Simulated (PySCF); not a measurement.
C6HCoO4: core ionisation energies

Species: Co(CCH)(CO)4, C6HCoO4 (singlet state).
Cartesian coordinates in Å at the PBE0-D3(BJ)/def2-SVP level; atoms count from 1:
```
atom  x, y, z in Å
Co1    0.0180   -0.0034   -0.5143
C2     0.0237   -0.0195    1.3745
C3     0.0179   -0.0332    2.5928
H4     0.0155   -0.0450    3.6674
C5     0.0113    0.0044   -2.2980
O6     0.0066    0.0077   -3.4343
C7     1.8093    0.0123   -0.3273
O8     2.9301    0.0247   -0.1381
C9    -0.8950    1.5341   -0.3064
O10   -1.4741    2.4913   -0.1073
C11   -0.8856   -1.5477   -0.3238
O12   -1.4622   -2.5085   -0.1342
```

Computed with delta-SCF UKS SCAN, pcX-2 on the ionised atom (unc-x2c-TZVPall on a metal), pcseg-1 elsewhere, spin-free X2C (PySCF 2.14.0). These are vertical core ionisation energies against the vacuum level, from separate self-consistent calculations with and without the core hole.

Task: Give the core binding energies atom by atom.

Result: 
```tsv
atom(s)	bonded to	level	binding energy (eV)	above the level's lowest (eV)	count
C2	C and Co	C 1s	289.92	+0.42	1
C3	C and H	C 1s	289.50	0.00	1
O6/O8/O10/O12	C	O 1s	540.65	0.00	4
```

The listed C 1s values span 0.42 eV, from C3 (bonded to C and H) to C2 (bonded to C and Co).

Task: Which photon energy gives electrons from C 1s of C2 a kinetic energy of 200 eV, and what is their de Broglie wavelength?

Result: hν = 289.92 + 200 = 489.92 eV, recoil neglected; λ = 12.264 Å/√(E/eV) = 0.87 Å.

Topologically equivalent atoms share the value of their first member; where this conformer doesn't relate them by symmetry, their own values could differ. The list is incomplete; no value stands for C 1s of C5, C7, C9, C11 (hole states with ⟨S²⟩ of 1 or more are left out). The unrestricted hole states depart most from a pure doublet (⟨S²⟩ = 0.75; over 0.85 named) for C 1s of C2 (0.88), which makes this value less certain. No level of cobalt is listed. Isolated species at its PBE0-D3(BJ)/def2-SVP geometry, gas phase. Metal 2p energies of this one-determinant scheme are less reliable than its 1s energies.

Hardware: Intel Xeon 6975P-C, one thread, on a shared host. Cost: 79 s, 0.87 GiB resident at most.
